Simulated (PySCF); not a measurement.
**AcOI, singlet: data card**

Level of theory: PySCF, B3LYP, basis Ac Stuttgart RSC 1997 with ECP60, O def2-SVP, I def2-SVP with ECP28 (scalar-relativistic core potentials, no spin–orbit coupling, density fitting).

The structure is a minimum.

Coordinates in bohr (charge 0 multiplicity 1):
```
Ac   -1.5911    0.0000   -1.1789
O    -4.7572    0.0000    0.7432
I     3.4476    0.0000    2.0161
```

```
Point group                                                                   : Cs
Bond lengths                                                                  : Ac–I 3.157 Å, Ac–O 1.960 Å
Bond angles                                                                   : I–Ac–O 116.4°
Highest occupied level                                                        : -6.29 eV
Lowest empty level                                                            : -2.75 eV
Entropy at 298.15 K and 1 bar                                                 : 331.5 J/(mol K)
Heat capacity Cp at 298.15 K                                                  : 52.4 J/(mol K)
Rotational constants                                                          : 0.3857, 0.01924, 0.01832 cm⁻¹
Zero-point energy                                                             : 6.0 kJ/mol
Rotational symmetry number                                                    : 1
Dipole moment                                                                 : 8.10 D
Principal polarisabilities                                                    : 58.1, 72.7, 108.6 bohr³
Enthalpy at 298.15 K above 0 K                                                : 13.86 kJ/mol
Principal quadrupole moments (Buckingham, traceless) about the centre of mass : -29.85, 14.50, 15.35 D Å
```

Harmonic modes (masses in u: Ac 227.028, O 15.995, I 126.904):
```
symmetry  ω (cm⁻¹)  IR (km/mol)
      a'        86         17.8
      a'       144         37.1
      a'       767          204
```

Charges (e):
| atom | Mulliken | Löwdin | polar tensor | Mayer order to Ac1 |
| --- | --- | --- | --- | --- |
| Ac1 | 0.75 | 0.13 | 1.75 | – |
| O2 | -0.41 | -0.27 | -1.07 | 2.39 |
| I3 | -0.34 | 0.13 | -0.68 | 1.17 |

Mulliken populations on Ac1 (electrons outside its core potential): s 4.19, p 12.13, d 11.48, f 0.45.

Formally Ac is in oxidation state +3, with 0 electrons left for the f, d and s shells; the Mulliken f population is 0.45.

Other isomers or separated fragments may lie lower. Spin–orbit coupling, left out here, can matter for elements this heavy.

The final relaxation and frequency run took roughly 8 core-minutes on a shared host.
